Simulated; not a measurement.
Geometry optimisation, DFT PBE, scalar-relativistic, plane waves, PAW.

input.yaml

```yaml
crystal:
  lattice:
    - [8.591347, 0.0, 0.0]
    - [4.295674, 7.440325, 0.0]
    - [0.0, 0.0, 17.676537]
  atoms:
    - { symbol: Al, position: [0.1111111, 0.1111111, 0.0565722] }
    - { symbol: Al, position: [0.4444444, 0.1111111, 0.0565722] }
    - { symbol: Al, position: [0.7777778, 0.1111111, 0.0565722] }
    - { symbol: Al, position: [0.1111111, 0.4444444, 0.0565722] }
    - { symbol: Al, position: [0.4444444, 0.4444444, 0.0565722] }
    - { symbol: Al, position: [0.7777778, 0.4444444, 0.0565722] }
    - { symbol: Al, position: [0.1111111, 0.7777778, 0.0565722] }
    - { symbol: Al, position: [0.4444444, 0.7777778, 0.0565722] }
    - { symbol: Al, position: [0.7777778, 0.7777778, 0.0565722] }
    - { symbol: Al, position: [-0.1111111, 0.2222222, 0.1888531] }
    - { symbol: Al, position: [0.2222222, 0.2222222, 0.1888531] }
    - { symbol: Al, position: [0.5555556, 0.2222222, 0.1888531] }
    - { symbol: Al, position: [-0.1111111, 0.5555556, 0.1888531] }
    - { symbol: Al, position: [0.2222222, 0.5555556, 0.1888531] }
    - { symbol: Al, position: [0.5555556, 0.5555556, 0.1888531] }
    - { symbol: Al, position: [-0.1111111, 0.8888889, 0.1888531] }
    - { symbol: Al, position: [0.2222222, 0.8888889, 0.1888531] }
    - { symbol: Al, position: [0.5555556, 0.8888889, 0.1888531] }
    - { symbol: Al, position: [0.0, 0.0, 0.321134] }
    - { symbol: Al, position: [0.3333333, 0.0, 0.321134] }
    - { symbol: Al, position: [0.6666667, 0.0, 0.321134] }
    - { symbol: Al, position: [0.0, 0.3333333, 0.321134] }
    - { symbol: Al, position: [0.3333333, 0.3333333, 0.321134] }
    - { symbol: Al, position: [0.6666667, 0.3333333, 0.321134] }
    - { symbol: Al, position: [0.0, 0.6666667, 0.321134] }
    - { symbol: Al, position: [0.3333333, 0.6666667, 0.321134] }
    - { symbol: Al, position: [0.6666667, 0.6666667, 0.321134] }
    - { symbol: Li, position: [0.666653, 0.5006197, 0.441067] }
basis:
  ecutwfc: 420.0
kpoints:
  mp_grid: { grid: [2, 2, 1] }
hamiltonian:
  xc: pbe
scf:
  occupations: { method: gaussian, width: 0.1 }
  lower_state_search: "off"
relax:
  f_tol: 0.03
  max_steps: 60
  adjacent_minimum: "off"
  constraints: [{ sites: [0, 1, 2, 3, 4, 5, 6, 7, 8] }]
```

Command:

```bash
$ dft run input.yaml --threads 2 --pin off --max-ram 5120MiB --backend cpu --events-out ev --progress --plain --runs-dir out
```

Where does it end, and by what steps?

The forces met the threshold. The force dipped under the threshold on the way, but the program's further checks kept it going. Limits of this set-up: coarse k mesh, thin slab, slab without dipole correction, a typed lattice constant that wasn't relaxed here. After 8 steps the energy has fallen by 0.136 eV; Li28 moved furthest, 0.82 Å. Joined: Al26–Li28 (3.26 → 2.68 Å).

```json
{"step": "0", "energy less start (eV)": "0.0000", "largest force component (eV/Å)": "0.357", "accepted": "yes"}
{"step": "1", "energy less start (eV)": "-0.0953", "largest force component (eV/Å)": "0.173", "accepted": "yes"}
{"step": "2", "energy less start (eV)": "-0.1124", "largest force component (eV/Å)": "0.052", "accepted": "yes"}
{"step": "3", "energy less start (eV)": "-0.1229", "largest force component (eV/Å)": "0.031", "accepted": "yes"}
{"step": "4", "energy less start (eV)": "-0.1283", "largest force component (eV/Å)": "0.042", "accepted": "yes"}
{"step": "5", "energy less start (eV)": "-0.1336", "largest force component (eV/Å)": "0.029", "accepted": "yes"}
{"step": "6", "energy less start (eV)": "-0.1355", "largest force component (eV/Å)": "0.044", "accepted": "yes"}
{"step": "7", "energy less start (eV)": "-0.1364", "largest force component (eV/Å)": "0.021", "accepted": "yes"}
{"step": "8", "energy less start (eV)": "-0.1364", "largest force component (eV/Å)": "0.021", "accepted": "yes"}
```

```xyz
28
Lattice="8.5913 0.0000 0.0000 4.2957 7.4403 0.0000 0.0000 0.0000 17.6765" Properties=species:S:1:pos:R:3
Al 1.432 0.827 1.000
Al 4.296 0.827 1.000
Al 7.159 0.827 1.000
Al 2.864 3.307 1.000
Al 5.728 3.307 1.000
Al 8.591 3.307 1.000
Al 4.296 5.787 1.000
Al 7.159 5.787 1.000
Al 10.023 5.787 1.000
Al 0.010 1.648 3.376
Al 2.863 1.654 3.358
Al 5.717 1.647 3.377
Al 1.442 4.128 3.376
Al 4.285 4.127 3.375
Al 7.160 4.133 3.382
Al 2.864 6.614 3.356
Al 5.727 6.626 3.375
Al 8.592 6.626 3.377
Al -0.001 -0.002 5.742
Al 2.863 0.011 5.780
Al 5.730 -0.001 5.741
Al 1.441 2.475 5.781
Al 4.286 2.475 5.780
Al 7.159 2.408 5.707
Al 2.865 4.962 5.742
Al 5.665 4.996 5.704
Al 8.653 4.997 5.707
Li 7.162 4.132 7.755
```

Whether the end is a true minimum wasn't checked by a vibrational analysis.

Run time: 55 s on 2 threads of Intel(R) Xeon(R) CPU @ 2.80GHz (Skylake/Cascade Lake), with other jobs on the host, peak memory 1.6 GiB.
